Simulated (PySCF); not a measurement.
Someone meant to run CCSD/3-21G in PySCF on C3H7O (SMILES C[CH]CO), doublet, geometry from GFN2-xTB.

The PySCF input:
```python
from pyscf import gto, scf, cc

mol = gto.M(
    atom='''
C    -1.892236   -0.248061    0.135975
C    -0.542414    0.341782    0.244124
C     0.629470   -0.258106   -0.428940
O     1.865415    0.254680    0.015637
H    -1.840306   -1.279455   -0.206796
H    -2.410016   -0.217702    1.097006
H    -2.517989    0.310569   -0.570488
H    -0.425745    1.310688    0.699193
H     0.606466   -1.358356   -0.316190
H     0.620820   -0.056391   -1.513885
H     1.874534    0.239525    0.979100
''',
    basis='3-21g',
    charge=0,
    spin=1,
    verbose=4,
)

mf = scf.UHF(mol)
mf.max_cycle = 2
mf.kernel()

mycc = cc.CCSD(mf)
mycc.kernel()
print('E(CCSD) = %.10f' % mycc.e_tot)
```

The log (banner, timings and long lists left out):

```
diis_space = 8
diis_damp = 0
SCF conv_tol = 1e-09
SCF conv_tol_grad = None
SCF max_cycles = 2
direct_scf = True
direct_scf_tol = 1e-13
number electrons alpha = 17  beta = 16
Set gradient conv threshold to 3.16228e-05
init E= -191.849538922728

cycle= 1 E= -191.329938870443  delta_E= 0.52  |g|= 0.369  |ddm|= 2.08
cycle= 2 E= -191.395563686791  delta_E= -0.0656  |g|= 0.189  |ddm|= 0.476
SCF not converged.
SCF energy = -191.395563686791 after 2 cycles  <S^2> = 0.75287099  2S+1 = 2.0028689

******** <class 'pyscf.cc.uccsd.UCCSD'> ********
CC2 = 0
CCSD nocc = (np.int64(17), np.int64(16)), nmo = (50, 50)
max_cycle = 50
direct = 0
conv_tol = 1e-07
conv_tol_normt = 1e-06
diis_space = 6
diis_start_cycle = 0
diis_start_energy_diff = 1e+09
Init t2, MP2 energy = -0.378379380295993
Init E_corr(UCCSD) = -0.394251051864644
cycle = 1  E_corr(UCCSD) = -0.412956874059151  dE = -0.0187058222  norm(t1,t2) = 0.0881532
cycle = 2  E_corr(UCCSD) = -0.426138145143936  dE = -0.0131812711  norm(t1,t2) = 0.0286289
cycle = 3  E_corr(UCCSD) = -0.428606086907275  dE = -0.00246794176  norm(t1,t2) = 0.012964
cycle = 4  E_corr(UCCSD) = -0.431232648228557  dE = -0.00262656132  norm(t1,t2) = 0.00601725
cycle = 5  E_corr(UCCSD) = -0.43125005766367  dE = -1.74094351e-05  norm(t1,t2) = 0.00171092
cycle = 6  E_corr(UCCSD) = -0.431181414322029  dE = 6.86433416e-05  norm(t1,t2) = 0.000769853
cycle = 7  E_corr(UCCSD) = -0.431190053526477  dE = -8.63920445e-06  norm(t1,t2) = 0.000250111
cycle = 8  E_corr(UCCSD) = -0.431194797785089  dE = -4.74425861e-06  norm(t1,t2) = 9.83278e-05
cycle = 9  E_corr(UCCSD) = -0.431195203290598  dE = -4.05505509e-07  norm(t1,t2) = 4.61466e-05
cycle = 10  E_corr(UCCSD) = -0.431195272117499  dE = -6.88269006e-08  norm(t1,t2) = 1.83756e-05
cycle = 11  E_corr(UCCSD) = -0.431195102375468  dE = 1.6974203e-07  norm(t1,t2) = 8.13369e-06
cycle = 12  E_corr(UCCSD) = -0.431195106470312  dE = -4.09484313e-09  norm(t1,t2) = 3.57475e-06
cycle = 13  E_corr(UCCSD) = -0.431195083617541  dE = 2.28527705e-08  norm(t1,t2) = 1.58064e-06
cycle = 14  E_corr(UCCSD) = -0.431195082092075  dE = 1.52546642e-09  norm(t1,t2) = 7.38299e-07
UCCSD converged
E(UCCSD) = -191.8267587688826  E_corr = -0.4311950820920747
E(CCSD) = -191.8267587689
```

### Question
Why isn't this the intended calculation, and what should change?

### Answer
The correlated step ran on an unconverged SCF. The run doesn't converge: `SCF not converged.`. Mend: converge the SCF first.
```diff
 mf = scf.UHF(mol)
-mf.max_cycle = 2
 mf.kernel()
```
The mended run converges to -191.82724 Eh.
